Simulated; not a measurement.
Species: Ag. Configuration: [Kr] 4d10 6s1 (not the ground configuration).

Calculated with a radial shooting solver on a logarithmic mesh with Libxc functionals: scalar-relativistic Kohn-Sham, AM05, spin-polarised, spherical densities, finite nucleus; open shells are filled with parallel spins first (spin-orbit coupling, left out, can overturn this in heavy ions); Fermi nuclear charge, rms radius 4.5454 fm.

Energy parts (hartree):
part                        energy
total                  -5311.05925
kinetic                 5516.16321
electron-nucleus      -12835.03956
Hartree                 2152.08141
exchange-correlation    -144.26431

Orbitals (lengths in bohr, moments of r in powers of bohr; r(90%) holds 90 % of the orbital's charge):
orbital  occ.  eigenvalue (hartree)     <r^2>  r(90%)   <1/r>
1s up       1             -929.9133  0.001310  0.0559   49.39
1s down     1             -929.9132  0.001310  0.0559   49.39
2s up       1             -137.0835   0.02150   0.209   11.22
2s down     1             -137.0835   0.02150   0.209   11.22
2p up       3             -123.0307   0.01693   0.192   10.84
2p down     3             -123.0307   0.01693   0.192   10.84
3s up       1             -25.24582    0.1558   0.544   3.939
3s down     1             -25.24574    0.1558   0.544   3.939
3p up       3             -20.63058    0.1572   0.554   3.754
3p down     3             -20.63050    0.1572   0.554   3.754
3d up       5             -13.33936    0.1426   0.548   3.530
3d down     5             -13.33929    0.1426   0.548   3.530
4s up       1              -3.65336    0.9446    1.33   1.514
4s down     1              -3.65321    0.9445    1.33   1.514
4p up       3              -2.31690     1.152    1.49   1.357
4p down     3              -2.31668     1.152    1.48   1.358
4d up       5              -0.44045     2.362    2.24  0.9802
4d down     5              -0.43977     2.365    2.24  0.9804
5s up       0              -0.28129     9.421    4.29  0.4497
5s down     0              -0.28180     9.475    4.31  0.4472
5p up       0              -0.10839     23.89    7.23  0.2944
6s up       1              -0.05770     79.64    11.9  0.1445

The highest occupied level is 6s up at -1.570 eV. The configuration is held as typed, so some empty levels lie below it. The spin density at the nucleus is 2.084 e/bohr^3 (1s 0.009, 2s 0.003, 3s -0.002, 4s -0.004, 6s 2.078). Summed over all electrons, <r^2> = 114.9 bohr^2, which gives a Langevin (diamagnetic) susceptibility term of -91 x 10^-6 cm^3/mol. The density falls to 0.001 e/bohr^3 at r = 3.59 bohr. Spin moment in Bohr magnetons: 1.

Timing: the calculation behind this needed 0.27 s (wall time) on one thread (processor not recorded).
